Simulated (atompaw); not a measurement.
# Scattering properties, PAW (atompaw) potential for beryllium

beryllium, PAW, made with atompaw 4.2.0.5 (LDA (PW92), scalar-relativistic). Core none, reference 1s2 2s0 2p0 (charge +2). Waves: 1s (bound): rc 0.40 bohr; 2s (bound, empty): rc 0.80 bohr; 2p (bound, empty): rc 3.00 bohr; 2p channel at 1.75 Ry: rc 3.00 bohr. Local part: troulliermartins scheme with l = 2 at 1 Ry, radius 2.75 bohr. Core correction: none. Augmentation charge: sinc compensation charge, radius 2.60 bohr; PAW radius 3.00 bohr; waves and projectors: custom rrkj vanderbiltortho.

The phase is arctan(r·u′/u) with u = r·R(r), unwrapped; energies in Ry, scanned from -12 to 5 Ry. A pole is an energy at which the radial function vanishes at the test radius. The pseudo phase is shifted by a multiple of π to meet the all-electron one at the reference energy, and phase errors are pseudo minus all-electron; the curves can meet again beyond the range given. Levels narrower than the energy grid can be missing from the lists of poles.

Question: For each channel, where are the poles, and over which energies does the pseudopotential scatter like the atom?

Answer:

```tsv
channel	radius (bohr)	reference energy (Ry)	poles, all-electron	poles, pseudo	unbroken range about the reference energy with phases within 0.05 rad	phase error 1 Ry above the reference energy (rad)
s	3.01	-1.50	-1.09, 3.29	-1.11, 3.79	below -0.3	-0.032
p	3.01	-1.24	-0.92, 2.67	-0.94, 2.49	below -0.3	-0.054
```

Note: ghost state, extra bound levels that the all-electron valence spectrum of the same l lacks: s at -239.7 eV. A true bound ghost makes a file unfit for plane-wave use.

Phases in the s channel:

```json
{"E (Ry)": "-12.00", "all-electron": "1.469", "pseudo": "1.469"}
{"E (Ry)": "-11.52", "all-electron": "1.467", "pseudo": "1.466"}
{"E (Ry)": "-11.04", "all-electron": "1.464", "pseudo": "1.464"}
{"E (Ry)": "-10.56", "all-electron": "1.461", "pseudo": "1.461"}
{"E (Ry)": "-10.08", "all-electron": "1.458", "pseudo": "1.458"}
{"E (Ry)": "-9.60", "all-electron": "1.455", "pseudo": "1.455"}
{"E (Ry)": "-9.12", "all-electron": "1.452", "pseudo": "1.451"}
{"E (Ry)": "-8.64", "all-electron": "1.448", "pseudo": "1.447"}
{"E (Ry)": "-8.16", "all-electron": "1.443", "pseudo": "1.443"}
{"E (Ry)": "-7.68", "all-electron": "1.438", "pseudo": "1.438"}
{"E (Ry)": "-7.20", "all-electron": "1.433", "pseudo": "1.433"}
{"E (Ry)": "-6.72", "all-electron": "1.427", "pseudo": "1.426"}
{"E (Ry)": "-6.24", "all-electron": "1.420", "pseudo": "1.419"}
{"E (Ry)": "-5.76", "all-electron": "1.411", "pseudo": "1.411"}
{"E (Ry)": "-5.28", "all-electron": "1.402", "pseudo": "1.400"}
{"E (Ry)": "-4.80", "all-electron": "1.390", "pseudo": "1.388"}
{"E (Ry)": "-4.32", "all-electron": "1.375", "pseudo": "1.372"}
{"E (Ry)": "-3.84", "all-electron": "1.354", "pseudo": "1.352"}
{"E (Ry)": "-3.36", "all-electron": "1.326", "pseudo": "1.322"}
{"E (Ry)": "-2.88", "all-electron": "1.280", "pseudo": "1.275"}
{"E (Ry)": "-2.40", "all-electron": "1.189", "pseudo": "1.180"}
{"E (Ry)": "-1.92", "all-electron": "0.843", "pseudo": "0.824"}
{"E (Ry)": "-1.44", "all-electron": "-1.218", "pseudo": "-1.218"}
{"E (Ry)": "-0.96", "all-electron": "-1.629", "pseudo": "-1.642"}
{"E (Ry)": "-0.48", "all-electron": "-1.773", "pseudo": "-1.806"}
{"E (Ry)": "0.00", "all-electron": "-1.931", "pseudo": "-2.021"}
{"E (Ry)": "0.48", "all-electron": "-2.295", "pseudo": "-2.646"}
{"E (Ry)": "0.96", "all-electron": "-3.527", "pseudo": "-3.941"}
{"E (Ry)": "1.44", "all-electron": "-4.301", "pseudo": "-4.383"}
{"E (Ry)": "1.92", "all-electron": "-4.517", "pseudo": "-4.533"}
{"E (Ry)": "2.40", "all-electron": "-4.614", "pseudo": "-4.608"}
{"E (Ry)": "2.88", "all-electron": "-4.674", "pseudo": "-4.655"}
{"E (Ry)": "3.36", "all-electron": "-4.718", "pseudo": "-4.689"}
{"E (Ry)": "3.84", "all-electron": "-4.757", "pseudo": "-4.715"}
{"E (Ry)": "4.32", "all-electron": "-4.797", "pseudo": "-4.737"}
{"E (Ry)": "4.80", "all-electron": "-4.847", "pseudo": "-4.758"}
```

The atompaw run behind this took 0.39 s on one thread (processor not recorded).
